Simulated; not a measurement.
The numbers below are computed, except where a source is named.
Question: These are the eigenvalues of the occupied orbitals of an atom or ion with whole-number occupations (hartree). Code: a radial shooting solver on a logarithmic mesh with Libxc functionals. Model: non-relativistic Kohn-Sham, LDA (Slater exchange, Perdew-Wang correlation), spin-unpolarised, spherical densities, point nucleus.

1s: -4740.575
2s: -902.7510
2p: -879.2154
3s: -289.3664
3p: -277.6756
3d: -255.8597
4s: -124.8064
4p: -119.1952
4d: -108.8040
4f: -94.75303

Which element is it, and in what charge state? The configuration may be excited.

Answer: Z = 103, lawrencium, charge +48: Lr48+ in [Kr] 4d10 4f9. The list shows which subshells hold electrons but not how many an open one holds; the 1s level, -4740.6 hartree, gives Z - s = 97.4 by -(Z - s)^2/2, which with screening narrows Z to a few neighbours, and the depths of the outer levels then fix element, charge and occupations together.

The run behind this needed 0.08 s of wall time on one thread (processor not recorded).
